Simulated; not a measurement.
Consider the ligand exchange at a B–C bond: `BC1BOCO1` + `C=C=N` → `BN=C=C` + `B1COCO1`.

Program: an electronic-structure code. Geometries: PBE0-D4/def2-TZVP. ΔE: electronic, gas phase. CCSD(T)/CBS adds triple-zeta CCSD(T) − MP2 to the extrapolated MP2 energy (def2 sets, frozen cores). This one scheme is used for every species. DFT in def2-TZVPP. B3LYP here is the variant with VWN-RPA as its local correlation; programs differ in this. Each species was taken in one conformer, which may not be the lowest.

```json
{"level": "r2SCAN-D4", "ΔE (kJ/mol)": "-112.0", "difference from CCSD(T)/CBS": "-7.4"}
{"level": "ωB97X-V", "ΔE (kJ/mol)": "-101.7", "difference from CCSD(T)/CBS": "2.9"}
{"level": "ωB97M-V", "ΔE (kJ/mol)": "-102.6", "difference from CCSD(T)/CBS": "2.0"}
{"level": "B2PLYP", "ΔE (kJ/mol)": "-114.1", "difference from CCSD(T)/CBS": "-9.5"}
{"level": "B3LYP", "ΔE (kJ/mol)": "-119.1", "difference from CCSD(T)/CBS": "-14.5"}
{"level": "CCSD/def2-TZVPP", "ΔE (kJ/mol)": "-104.1", "difference from CCSD(T)/CBS": "0.5"}
{"level": "HF/def2-QZVPP", "ΔE (kJ/mol)": "-109.4", "difference from CCSD(T)/CBS": "-4.8"}
{"level": "MP2/def2-QZVPP", "ΔE (kJ/mol)": "-107.8", "difference from CCSD(T)/CBS": "-3.2"}
{"level": "SCS-MP2/def2-QZVPP", "ΔE (kJ/mol)": "-107.1", "difference from CCSD(T)/CBS": "-2.5"}
{"level": "CCSD/CBS(def2)", "ΔE (kJ/mol)": "-104.1", "difference from CCSD(T)/CBS": "0.5"}
{"level": "CCSD(T)/CBS", "ΔE (kJ/mol)": "-104.6", "difference from CCSD(T)/CBS": "0"}
```

Largest T1 diagnostic among the species: 0.017.

The D4 term adds +3.2 kJ/mol with B3LYP and +1.8 kJ/mol with PBE0; it sums over pairs of atoms, weighted by their polarisabilities, and B3LYP, whose exchange is more repulsive, gets the larger term. From PBE to PBE0 (25 % exact exchange), in def2-TZVPP and without D4, ΔE moves by +3.4 kJ/mol.

CCSD(T)/CBS has its own doubt, a few kJ/mol and more with outer-core shells, so smaller differences from it don't rank the levels.

Wall times of runs on species here (6 to 12 atoms): PBE0-D4/def2-TZVPP single point (4 runs), 0.6 to 3.1 s each on 2 to 4 threads; B97M-V/def2-TZVPP single point (3 runs), 1.8 to 7.5 s each on 2 to 4 threads; wB97M-V/def2-TZVPP single point (4 runs), 2.1 to 13 s each on 2 to 4 threads; PBE0-D4/def2-TZVP relaxation (4 runs), 7.5 to 40 s each on 2 to 4 threads; CCSD(T)/def2-QZVPP single point, 54 s on 4 threads; CCSD(T)/def2-TZVPP single point (4 runs), 4.2 s to 4.2 min each on 2 to 4 threads. They ran on various Arm Neoverse and Intel Xeon processors. The hosts were shared with other jobs. The program was a development build.
